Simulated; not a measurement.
Input (wB97X-V/def2-TZVP):

Input:
```yaml
crystal:
  periodic: [false, false, false]
  atoms:
    - {symbol: Re, position_ang: [-0.00000000, -0.00000000, -0.19736517]}
    - {symbol: F, position_ang: [0.00000000, 0.00000000, 1.64470974]}
basis:
  gaussian:
    orbitals: def2-TZVP
hamiltonian:
  xc: {name: wB97X-V}
magnetization: {spin_polarized: true, initial_magnetization: 2}
relax: {f_tol: 0.003, max_steps: 100}
```

Output:

```
Functional definition: wB97X-V
integrals: 0.03 GiB planned
513 factors; their error is unknown
integrals: 0.06 GiB planned
105 factors; integrals over basis functions are off by at most 1.7e-5 eV
mean field: 0.32 GiB planned
mean field evaluation 1: about -4840.9161 eV, gradient 1.9e1 eV
mean field evaluation 2: about -4839.8065 eV, gradient 2.9e1 eV
mean field evaluation 4: about -4842.2179 eV, gradient 9.4e-1 eV
mean field evaluation 8: about -4842.2697 eV, gradient 1.3e-1 eV
mean field evaluation 16: about -4842.2818 eV, gradient 1.7e-2 eV
mean field evaluation 32: about -4842.9612 eV, gradient 7.4e-2 eV
mean field evaluation 64: about -4842.4040 eV, gradient 8.8e-1 eV
mean field evaluation 96: about -4842.9654 eV, gradient 2.3e-1 eV
mean field evaluation 128: about -4842.9596 eV, gradient 7.7e-2 eV
mean field -4842.97781449 eV, -177.9761519943 hartree, gradient 1.6e-7 eV, S^2 3.015610; 12 other end points of the search recorded, 0 dependent functions left out
the calculation of the forces begins
reference -4842.97781320 eV, -177.9761519469 hartree; 13, 11 occupied and 58, 60 virtual orbitals, 513 factors
relax step   1: F+E_penalty+E_count = -4842.97781449 eV  Δ(F+E_penalty+E_count) = +0.000e0 eV  max|allowed force component| = 3.502e-1 eV/Å  Δτ_max = 0.0000 Å  (882 SCF iters, accepted)
these checks for a lower state are left out or cut short: starts, cluster_reference, orbital_swaps, neighbouring_geometries, increment
integrals: 0.03 GiB planned
513 factors; their error is unknown
integrals: 0.06 GiB planned
105 factors; integrals over basis functions are off by at most 1.7e-5 eV
mean field: 0.32 GiB planned
mean field evaluation 160: about -4842.9798 eV, gradient 4.2e-5 eV
mean field -4842.97982678 eV, -177.9762259445 hartree, gradient 2.0e-7 eV, S^2 3.008953; 0 other end points of the search recorded, 0 dependent functions left out
the calculation of the forces begins
reference -4842.97982547 eV, -177.9762258965 hartree; 13, 11 occupied and 58, 60 virtual orbitals, 513 factors
relax step   2: F+E_penalty+E_count = -4842.97982678 eV  Δ(F+E_penalty+E_count) = -2.012e-3 eV  max|allowed force component| = 7.774e-2 eV/Å  Δτ_max = 0.0047 Å  (162 SCF iters, accepted)
these checks for a lower state are left out or cut short: starts, cluster_reference, orbital_swaps, neighbouring_geometries, increment
integrals: 0.03 GiB planned
513 factors; their error is unknown
integrals: 0.06 GiB planned
105 factors; integrals over basis functions are off by at most 1.7e-5 eV
mean field: 0.32 GiB planned
mean field -4842.97992731 eV, -177.9762296391 hartree, gradient 7.2e-8 eV, S^2 3.007100; 0 other end points of the search recorded, 0 dependent functions left out
the calculation of the forces begins
reference -4842.97992600 eV, -177.9762295908 hartree; 13, 11 occupied and 58, 60 virtual orbitals, 513 factors
relax step   3: F+E_penalty+E_count = -4842.97992731 eV  Δ(F+E_penalty+E_count) = -1.005e-4 eV  max|allowed force component| = 1.255e-3 eV/Å  Δτ_max = 0.0013 Å  (167 SCF iters, accepted)
integrals: 0.03 GiB planned
513 factors; their error is unknown
integrals: 0.06 GiB planned
105 factors; integrals over basis functions are off by at most 1.7e-5 eV
mean field: 0.32 GiB planned
mean field evaluation 192: about -4842.3008 eV, gradient 2.7e-2 eV
mean field evaluation 224: about -4842.2911 eV, gradient 3.8e-1 eV
mean field evaluation 256: about -4842.9733 eV, gradient 4.8e-1 eV
mean field evaluation 288: about -4842.9716 eV, gradient 7.5e-1 eV
mean field evaluation 320: about -4842.9724 eV, gradient 1.1e-1 eV
mean field -4842.97992731 eV, -177.9762296391 hartree, gradient 7.2e-8 eV, S^2 3.007100; 14 other end points of the search recorded, 0 dependent functions left out
the calculation of the forces begins
reference -4842.97992600 eV, -177.9762295908 hartree; 13, 11 occupied and 58, 60 virtual orbitals, 513 factors
Total energy: -4842.97992600 eV, -177.9762295908 hartree
Atom 0 at     0.000000    -0.000000    -0.191378 Å, force    -0.000000    -0.000000    -0.001255 eV/Å
Atom 1 at    -0.000000     0.000000     1.638723 Å, force     0.000000     0.000000     0.001255 eV/Å
Dipole moment:     0.035314    -0.016470    -0.490535 e Å
```

The spin state was set by rule; other spins were not relaxed.

The determinant is spin-contaminated: <S^2> is 3.01 against 2.00 for a pure state. It also breaks the axial symmetry of the molecule: the dipole components across the bond (x and y) are an artefact of this broken-symmetry solution, not a property of ReF.
